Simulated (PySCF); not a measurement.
Computed structure and properties of Sm(Cp)(OCH3)2

System: Sm(Cp)(OCH3)2 (singlet in the valence; each metal's 4f electrons, 5 of them, lie in its core potential, out of spins and levels); start: template (Cs). Method: PySCF 2.14.0, RKS PBE0, Sm lcecp-1-SVP with ECP51, C def2-SVP, H def2-SVP, O def2-SVP; non-relativistic Hamiltonian with scalar-relativistic core potentials where named; density fitting; no spin-orbit coupling.

Input of the relaxation:

```python
mol = gto.M(atom='''
Sm     0.00000     0.00000    -0.12474
C      0.00000     1.21000     2.19626
C     -1.15080     0.37390     2.19626
C     -0.71120    -0.97890     2.19626
C      0.71120    -0.97890     2.19626
C      1.15080     0.37390     2.19626
H      0.00000     2.30000     2.24626
H     -2.18740     0.71070     2.24626
H     -1.35190    -1.86070     2.24626
H      1.35190    -1.86070     2.24626
H      2.18740     0.71070     2.24626
O      1.56440     0.00000    -1.52254
C      2.61590     0.00000    -2.46194
H      2.54440     0.89000    -3.08724
H      3.57150     0.00000    -1.93764
H      2.54440    -0.89000    -3.08724
O     -1.56440     0.00000    -1.52254
C     -2.61590     0.00000    -2.46194
H     -2.54440    -0.89000    -3.08724
H     -3.57150     0.00000    -1.93764
H     -2.54440     0.89000    -3.08724''',
    basis={'Sm': 'lcecp-1-SVP', 'C': 'def2-SVP', 'H': 'def2-SVP', 'O': 'def2-SVP'},
    ecp={'Sm': 'lcecp-1-SVP'},
    charge=0, spin=0)
mf = dft.RKS(mol, xc='PBE0')
mf.grids.atom_grid = (50, 194)  # f atoms: unpruned, at least (60, 302)
mf = mf.density_fit()  # fitting sets: Sm AutoAux, C def2-universal-JKFIT, H def2-universal-JKFIT, O def2-universal-JKFIT
mf.conv_tol = 1e-08; mf.max_cycle = 55
mf.kernel(dm0)  # dm0: converged density of the start geometry
# quasi-Newton relaxation in Cartesian coordinates to a largest gradient under 0.00045 Eh/bohr, steps kept in the point group
```

Run from Python with OMP_NUM_THREADS=4; the lines above give its settings. Where DIIS fails, smearing, a level shift and second-order steps follow.
It took 4.5 min on 4 threads of Intel(R) Xeon(R) 6975P-C (Granite Rapids) (shared host), from the converged density of the start.

Course of the relaxation:

```csv
step,energy above end (eV),largest force component within the symmetry (eV/Å)
0,0.4224,3.167
1,0.2180,2.358
2,0.1137,1.340
3,0.0626,0.683
4,0.0309,0.142
5,0.0247,0.059
6,0.0215,0.088
7,0.0187,0.097
13,0.0012,0.029
14,0.0007,0.040
15,0.0003,0.035
16,0.0001,0.017
17,0.0000,0.010
18,0.0000,0.007
```
(The steps between are left out.)

Relaxed geometry (Cs):

```xyz
21

Sm    0.0000   -0.0199   -0.4091
C     0.0000    1.2013    2.0550
C    -1.1486    0.3689    2.0753
C    -0.7113   -0.9742    2.0767
C     0.7113   -0.9742    2.0767
C     1.1486    0.3689    2.0753
H     0.0000    2.2927    2.0891
H    -2.1860    0.7053    2.0908
H    -1.3540   -1.8556    2.1156
H     1.3540   -1.8556    2.1156
H     2.1860    0.7053    2.0908
O     1.7605   -0.0084   -1.5475
C     2.9362    0.0041   -2.2689
H     3.0092    0.8938   -2.9249
H     3.8283    0.0127   -1.6117
H     3.0273   -0.8836   -2.9256
O    -1.7605   -0.0084   -1.5475
C    -2.9362    0.0041   -2.2689
H    -3.0273   -0.8836   -2.9256
H    -3.8283    0.0127   -1.6117
H    -3.0092    0.8938   -2.9249
```

| contact | Å |
| --- | --- |
| Sm1–C2 (Cp) | 2.750 |
| Sm1–O12 (OCH3) | 2.096 |
| Sm1–O17 (OCH3) | 2.096 |

On the finer grid (75, 302):

```
HOMO                                                          : -6.55 eV
LUMO                                                          : -1.34 eV
Dipole about the centre of mass                               : 0.43 D
Set of Mulliken populations of Sm1 outside the core potential : s 2.16, p 6.30, d 1.30, f 0.09
D3(BJ) dispersion energy (not in the energies)                : -0.448 eV
```

| atom | Mulliken (e) | Löwdin (e) | spin (e) |
| --- | --- | --- | --- |
| Sm1 | 1.15 | 0.66 | 0.00 |
| C2 | -0.16 | -0.09 | 0.00 |
| C3 | -0.09 | -0.07 | 0.00 |
| C4 | -0.13 | -0.08 | 0.00 |
| C5 | -0.13 | -0.08 | 0.00 |
| C6 | -0.09 | -0.07 | 0.00 |
| H7 | 0.05 | 0.05 | 0.00 |
| H8 | 0.05 | 0.05 | 0.00 |
| H9 | 0.05 | 0.05 | 0.00 |
| H10 | 0.05 | 0.05 | 0.00 |
| H11 | 0.05 | 0.05 | 0.00 |
| O12 | -0.60 | -0.34 | 0.00 |
| C13 | 0.15 | 0.05 | 0.00 |
| H14 | 0.02 | 0.01 | 0.00 |
| H15 | 0.02 | 0.01 | 0.00 |
| H16 | 0.02 | 0.01 | 0.00 |
| O17 | -0.60 | -0.34 | 0.00 |
| C18 | 0.15 | 0.05 | 0.00 |
| H19 | 0.02 | 0.01 | 0.00 |
| H20 | 0.02 | 0.01 | 0.00 |
| H21 | 0.02 | 0.01 | 0.00 |

The 4f levels lie in the core potential and are missing. Their spin isn't counted.

No frequency check is given here. The steps kept the symmetry Cs of the start, so a lower state may lie off it.

Taking off one Cp (charge -1, singlet; the rest: singlet) in vacuum, both parts rigid, costs 8.13 eV; the small basis without counterpoise inflates it. Most of it is the attraction of opposite charges; other ways to part are cheaper, and one spin state was tried for the rest.

Rigid scan of Cp along the line from its metal, all other atoms held (where the atom bridges, its other bond changes as well):

distance to the ring centre (Å), energy (eV) and a bar:
```
     2.20      0.670 ######
     2.30      0.266 ###
     2.40      0.060 #
     2.50      0.000 
     2.60      0.046 
     2.70      0.166 ##
     2.90      0.542 #####
     3.20      1.247 ############
     3.60      2.177 #####################
     4.10      3.144 ##############################
```

Taking off one OCH3 (charge -1, singlet; the rest: singlet) in vacuum, both parts rigid, costs 9.64 eV; the small basis without counterpoise inflates it. Most of it is the attraction of opposite charges; other ways to part are cheaper, and one spin state was tried for the rest.

One start shape was tried, so this needn't be the lowest isomer.

An lcecp potential fixes the number of 4f electrons, so in runs with it no electron can move into or out of that shell.
